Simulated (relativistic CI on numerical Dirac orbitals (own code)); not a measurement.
**Inner-shell lines of Zr VI**

These numbers are calculated, not measured: Dirac-Coulomb-Breit CI, separate exchange-only KLI orbitals for each configuration, model QED (radiative potential, 1s self-energy scaled to tabulated hydrogen-like ionisation energies), unscaled Slater integrals (own radial code, finite nucleus).

Configurations in the expansion (outside the closed core 2s2 2p6 3s2 3p6 3d10): 1s2 4s2 4p5, 1s 4s2 4p6, 1s 4s2 4p5 5p, 1s2 4s 4p6, 1s 4s 4p6 5p. Levels of other configurations are missing.

The table holds the strongest lines. The upper levels have an inner-shell vacancy. Auger decay, open to those above the ionisation limit, is not computed, and radiative decays to configurations outside the model are missing too. Absolute energies can be off by a few tenths of a per cent, and with unscaled integrals term splittings come out 10 to 25 % too wide, so close lines can change order. LS names give the leading component, which can be well under half, for lower levels too. Brackets number the levels in order of energy.

```
   λ (Å)                      Upper                    Lower   A (s⁻¹)  gA (s⁻¹)
0.689914      1s 4s2 4p6 2S_1/2 [4]  1s2 4s2 4p5 2P°_1/2 [2]  2.71e+13  5.43e+13
0.689839      1s 4s2 4p6 2S_1/2 [4]  1s2 4s2 4p5 2P°_3/2 [1]  5.33e+13  1.07e+14
0.687684   1s 4s2 4p5 5p 2S_1/2 [6]  1s2 4s2 4p5 2P°_3/2 [1]  9.62e+12  1.92e+13
0.687675   1s 4s2 4p5 5p 4D_5/2 [7]  1s2 4s2 4p5 2P°_3/2 [1]  3.46e+12  2.08e+13
0.687653  1s 4s2 4p5 5p 2P_1/2 [16]  1s2 4s2 4p5 2P°_1/2 [2]  6.94e+11  1.39e+12
0.687653  1s 4s2 4p5 5p 2D_3/2 [17]  1s2 4s2 4p5 2P°_1/2 [2]  4.23e+12  1.69e+13
0.687649  1s 4s2 4p5 5p 2D_5/2 [10]  1s2 4s2 4p5 2P°_3/2 [1]  9.51e+12  5.71e+13
0.687644  1s 4s2 4p5 5p 2P_3/2 [11]  1s2 4s2 4p5 2P°_3/2 [1]  6.99e+12  2.80e+13
0.687632  1s 4s2 4p5 5p 4P_3/2 [18]  1s2 4s2 4p5 2P°_1/2 [2]  2.94e+12  1.18e+13
0.687626  1s 4s2 4p5 5p 2P_1/2 [20]  1s2 4s2 4p5 2P°_1/2 [2]  9.25e+12  1.85e+13
0.687624  1s 4s2 4p5 5p 2P_3/2 [14]  1s2 4s2 4p5 2P°_3/2 [1]  5.79e+12  2.32e+13
0.687624  1s 4s 4p6 5p 4P°_3/2 [24]    1s2 4s 4p6 2S_1/2 [3]  1.33e+12  5.31e+12
0.687623  1s 4s2 4p5 5p 2P_3/2 [21]  1s2 4s2 4p5 2P°_1/2 [2]  5.72e+12  2.29e+13
0.687595  1s 4s2 4p5 5p 4P_1/2 [15]  1s2 4s2 4p5 2P°_3/2 [1]  1.70e+12  3.39e+12
0.687592  1s 4s 4p6 5p 2P°_3/2 [26]    1s2 4s 4p6 2S_1/2 [3]  1.06e+13  4.23e+13
0.687589  1s 4s 4p6 5p 2P°_1/2 [27]    1s2 4s 4p6 2S_1/2 [3]  1.28e+13  2.56e+13
0.687575  1s 4s2 4p5 5p 2S_1/2 [22]  1s2 4s2 4p5 2P°_1/2 [2]  2.24e+12  4.48e+12
0.687551  1s 4s2 4p5 5p 2P_1/2 [20]  1s2 4s2 4p5 2P°_3/2 [1]  7.91e+11  1.58e+12
0.687547  1s 4s 4p6 5p 2P°_3/2 [29]    1s2 4s 4p6 2S_1/2 [3]  1.40e+12  5.60e+12
0.687501  1s 4s2 4p5 5p 2S_1/2 [22]  1s2 4s2 4p5 2P°_3/2 [1]  6.63e+11  1.33e+12
```

Timing: the calculation behind this took 0.24 s on one thread (processor not recorded).
